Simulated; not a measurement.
`[CH3][GaH][O]CF` + `N=C[SiH3]` → `[CH3][GaH]/[N]=C\[SiH3]` + `OCF`  (ligand exchange at a Ga–O bond)

Calculated with an electronic-structure code (gas phase, PBE0-D4/def2-TZVP geometries, no zero-point term in ΔE). CCSD(T)/CBS is the MP2 limit (def2-TZVPP, def2-QZVPP) plus CCSD(T) − MP2 in def2-TZVPP, frozen cores. Functionals use def2-TZVPP. B3LYP here is the variant with VWN-RPA as its local correlation; programs differ in this. For Ga outer-core shells are correlated without core-valence functions, which leaves a few kJ/mol of doubt a bond. Scalar relativity is left out up to krypton. One conformer a species, not always the lowest.

| level | ΔE (kJ/mol) | difference from CCSD(T)/CBS |
| --- | --- | --- |
| PBE-D4 | 33.1 | -9.0 |
| r2SCAN-D4 | 39.9 | -2.2 |
| PBE0-D4 | 37.0 | -5.1 |
| B3LYP-D4 | 39.4 | -2.7 |
| ωB97X-V | 48.3 | 6.2 |
| ωB97M-V | 46.4 | 4.3 |
| B2PLYP | 43.0 | 0.9 |
| PBE | 34.5 | -7.6 |
| r2SCAN | 40.5 | -1.6 |
| PBE0 | 38.4 | -3.7 |
| B3LYP | 41.7 | -0.4 |
| HF/def2-TZVPP | 53.9 | 11.8 |
| MP2/def2-TZVPP | 43.0 | 0.9 |
| SCS-MP2/def2-TZVPP | 46.7 | 4.6 |
| CCSD/def2-TZVPP | 47.0 | 4.9 |
| CCSD(T)/def2-TZVPP | 44.7 | 2.6 |
| HF/def2-QZVPP | 53.9 | 11.8 |
| MP2/def2-QZVPP | 41.5 | -0.6 |
| SCS-MP2/def2-QZVPP | 45.3 | 3.2 |
| HF/CBS(def2) | 53.9 | 11.8 |
| MP2/CBS(def2) | 40.4 | -1.7 |
| CCSD/CBS(def2) | 44.4 | 2.3 |
| CCSD(T)/CBS | 42.1 | 0 |

Largest T1 diagnostic among the species: 0.015.

In def2-TZVPP, CCSD(T) changes the Hartree–Fock value by −9.2 kJ/mol (the triples alone add −2.2 kJ/mol) and MP2 changes it by −10.9 kJ/mol. From PBE to PBE0 (25 % exact exchange), in def2-TZVPP and without D4, ΔE moves by +3.9 kJ/mol.

CCSD(T)/CBS has its own doubt, a few kJ/mol and more with outer-core shells, so smaller differences from it don't rank the levels.

Wall times of runs on species here (6 to 13 atoms): PBE0-D4/def2-TZVPP single point (4 runs), 0.9 to 3.9 s each on 2 to 4 threads, plus one NVIDIA H100 GPU for one of the runs; PBE0-D4/def2-TZVP vibrational analysis (2 runs), 24 to 52 s each on 2 threads. They ran on various AMD EPYC and Arm Neoverse processors (where recorded). Some hosts and some GPUs were shared, so the times are rough. The program was a development build.
